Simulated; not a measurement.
Reactions of `[OH][Zr]([OH])([OH])[F]`.

Program: an electronic-structure code. Geometries: PBE0-D4/def2-TZVP. ΔE: electronic, gas phase. CCSD(T)/CBS adds triple-zeta CCSD(T) − MP2 to the extrapolated MP2 energy (def2 sets, frozen cores). This one scheme is used for every species. DFT in def2-TZVPP. def2 core potentials past Kr. For Ge, I, Se, Zr outer-core shells are correlated without core-valence functions, which leaves a few kJ/mol of doubt a bond. Scalar relativity is left out up to krypton. One conformer a species, not always the lowest.

```json
{"reaction": "`[OH][Zr]([OH])([OH])[F]` + `C[SiH](Cl)I` → `[OH][Zr]([OH])([F])[I]` + `C[SiH](O)Cl`", "PBE-D4 (kcal/mol)": "-9.5", "ωB97X-V (kcal/mol)": "-11.0", "MP2/CBS(def2) (kcal/mol)": "-10.6", "CCSD(T)/CBS(def2) (kcal/mol)": "-11.0"}
{"reaction": "`[OH][Zr]([OH])([OH])[F]` + `[OH][GeH2][I]` → `[OH][Zr]([OH])([F])[I]` + `[OH][GeH2][OH]`", "PBE-D4 (kcal/mol)": "6.2", "ωB97X-V (kcal/mol)": "5.4", "MP2/CBS(def2) (kcal/mol)": "4.5", "CCSD(T)/CBS(def2) (kcal/mol)": "4.8"}
{"reaction": "`[OH][Zr]([OH])([OH])[F]` + `C#[C][Zr]([OH])([OH])[Cl]` → `[OH][Zr]([OH])([OH])[Cl]` + `C#[C][Zr]([OH])([OH])[F]`", "PBE-D4 (kcal/mol)": "-0.8", "ωB97X-V (kcal/mol)": "-1.0", "MP2/CBS(def2) (kcal/mol)": "-0.3", "CCSD(T)/CBS(def2) (kcal/mol)": "-0.6"}
{"reaction": "`[OH][Zr]([OH])([OH])[F]` + `C#[C][GeH2][NH2]` → `C#[C][Zr]([OH])([OH])[OH]` + `[NH2][GeH2][F]`", "PBE-D4 (kcal/mol)": "21.4", "ωB97X-V (kcal/mol)": "21.6", "MP2/CBS(def2) (kcal/mol)": "21.5", "CCSD(T)/CBS(def2) (kcal/mol)": "21.1"}
{"reaction": "`[OH][Zr]([OH])([OH])[F]` + `CB(C)S` → `[OH][Zr]([OH])([OH])[SH]` + `CB(C)F`", "PBE-D4 (kcal/mol)": "6.3", "ωB97X-V (kcal/mol)": "5.8", "MP2/CBS(def2) (kcal/mol)": "5.5", "CCSD(T)/CBS(def2) (kcal/mol)": "4.8"}
{"reaction": "`[OH][Zr]([OH])([OH])[F]` + `C[O][GeH]([F])[O]C` → `[OH][Zr]([OH])([F])[F]` + `C[O][GeH]([OH])[O]C`", "PBE-D4 (kcal/mol)": "-6.4", "ωB97X-V (kcal/mol)": "-5.6", "MP2/CBS(def2) (kcal/mol)": "-4.9", "CCSD(T)/CBS(def2) (kcal/mol)": "-5.1"}
{"reaction": "`[OH][Zr]([OH])([OH])[F]` + `[SH][Ge][Cl]` → `[OH][Zr]([OH])([F])[SH]` + `[OH][Ge][Cl]`", "PBE-D4 (kcal/mol)": "7.8", "ωB97X-V (kcal/mol)": "6.9", "MP2/CBS(def2) (kcal/mol)": "7.6", "CCSD(T)/CBS(def2) (kcal/mol)": "7.6"}
{"reaction": "`[OH][Zr]([OH])([OH])[F]` + `C#[C][Ge]([F])([F])[F]` → `C#[C][Zr]([OH])([OH])[F]` + `[OH][Ge]([F])([F])[F]`", "PBE-D4 (kcal/mol)": "17.2", "ωB97X-V (kcal/mol)": "17.8", "MP2/CBS(def2) (kcal/mol)": "18.4", "CCSD(T)/CBS(def2) (kcal/mol)": "17.8"}
{"reaction": "`[OH][Zr]([OH])([OH])[F]` + `F[C@H]1S[Si@@H]1F` → `[OH][Zr]([OH])([F])[F]` + `O[C@@H]1S[Si@H]1F`", "PBE-D4 (kcal/mol)": "-16.0", "ωB97X-V (kcal/mol)": "-15.1", "MP2/CBS(def2) (kcal/mol)": "-15.3", "CCSD(T)/CBS(def2) (kcal/mol)": "-15.0"}
{"reaction": "`[OH][Zr]([OH])([OH])[F]` + `B[SeH]` → `[OH][Zr]([OH])([F])[SeH]` + `BO`", "PBE-D4 (kcal/mol)": "-6.6", "ωB97X-V (kcal/mol)": "-6.2", "MP2/CBS(def2) (kcal/mol)": "-6.5", "CCSD(T)/CBS(def2) (kcal/mol)": "-6.3"}
```

Largest T1 diagnostic: 0.017, for `C#[C][Zr]([OH])([OH])[F]`.

Wall times of runs on species here (4 to 14 atoms): PBE-D4/def2-TZVPP single point (28 runs), 0.75 to 10 s each on 2 to 4 threads, plus one NVIDIA H100 GPU for 2 of the runs; PBE0-D4/def2-TZVPP single point (28 runs), 0.65 to 13 s each on 2 to 4 threads, plus one NVIDIA H100 GPU for 2 of the runs; wB97X-V/def2-TZVPP single point (28 runs), 2.1 to 36 s each on 2 to 4 threads, plus one NVIDIA H100 GPU for 2 of the runs; PBE0-D4/def2-TZVP relaxation (28 runs), 3.9 s to 2.1 min each on 2 to 4 threads, plus one NVIDIA H100 GPU for 4 of the runs; CCSD(T)/def2-TZVPP single point (28 runs), 2.5 s to 7.6 min each on 2 to 4 threads, plus one NVIDIA H100 GPU for 5 of the runs; PBE0-D4/def2-TZVP vibrational analysis (24 runs), 13 s to 2.9 min each on 2 to 4 threads. They ran on various AMD EPYC and Arm Neoverse processors (where recorded). Some hosts and some GPUs were shared with other jobs. The program was a development build.
